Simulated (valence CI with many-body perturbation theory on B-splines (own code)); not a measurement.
# Ac56+ in brief

Level of theory: configuration interaction combined with many-body perturbation theory (CI+MBPT): five valence electrons over a frozen Dirac-Fock core [Ar] 3d10, radial functions for each j: 9 s, 9 p, 8 d, 6 f, 3 g, 1 h, with the one-electron correlation potential Σ1 (screened to all orders), the two-electron term Σ2, the three-electron term Σ3, Breit, model QED; selected single and double excitations, second order for the rest (own B-spline code, finite nucleus).

The last digits are not significant, and no measured levels were compared; by estimate large intervals hold to a few tenths of a per cent, small ones and those within an open d or f shell to about a per cent. Among the levels kept, up to 350 cm⁻¹ of a level comes from second order outside the variational space, and about a tenth of that is noise between levels of different J, which matters for small intervals.

Levels are named by their leading jj configuration (3d3/2^4 stands for four electrons in 3d with j = 3/2), which in mixed levels can hold well under half, so a name can repeat and another be missing.

Rates and lifetimes use the calculated energies. Strong lines usually hold to 10 to 20 %, long lifetimes can be off by a factor of two.

Question: What is the ground level?

Answer: (4s^2 4p1/2^2 4p3/2) J=3/2, composition 48 % 4s2 4p3 2P° + 27 % 4s2 4p3 2D° + 24 % 4s2 4p3 4S°, g = 1.342.

Question: Where does the other parity begin?

Answer: At (4s^2 4p1/2^2 4d3/2) J=3/2, 15.347 Ry.

Question: Among levels below 52.364 Ry, which E1 lines absorb most strongly from the ground level?

Answer: to (4s^2 4p1/2 4p3/2 4d3/2) J=5/2 at 2.562 nm, f = 0.788; to (4s^2 4p1/2 4p3/2 4d3/2) J=3/2 at 2.549 nm, f = 0.713; to (4s 4p1/2^2 4p3/2^2) J=3/2 at 3.011 nm, f = 0.304.

Question: What are the static dipole polarisabilities of the lowest levels?

Answer: (4s^2 4p1/2^2 4p3/2) J=3/2 0.0123 (tensor 0.00069) bohr³, of which the core gives 0.000823.

Question: Name the longest-lived excited levels whose lifetime is computed, and their main decay.

Answer: (4s^2 4p1/2 4p3/2 4d5/2) J=9/2 at 38.122 Ry lives 147 ns, mostly by E2 to (4s^2 4p1/2^2 4d5/2) J=5/2; (4s^2 4p1/2 4p3/2^2) J=5/2 at 18.883 Ry lives 24.2 ns, mostly by M1 to (4s^2 4p1/2^2 4p3/2) J=3/2; (4s^2 4p1/2 4p3/2^2) J=1/2 at 19.545 Ry lives 10.8 ns, mostly by M1 to (4s^2 4p1/2^2 4p3/2) J=3/2.

Question: How well does LS coupling describe the low levels?

Answer: Among the lowest 20 levels the leading LS term, summed over configurations, holds 55 % on average. For single configurations the figures are 54 % in LS and 97 % in jj coupling. Terms mix most in the J = 5/2 level at 19.962 Ry, where the leading one holds 34 %.

Question: What is the ionisation energy?

Answer: 3481.6 eV; NIST lists 3479 ± 5 eV (theoretical).

The run behind this took 3.7 min (wall time) on one thread of Arm Neoverse V1. The host was shared, so the time is rough.
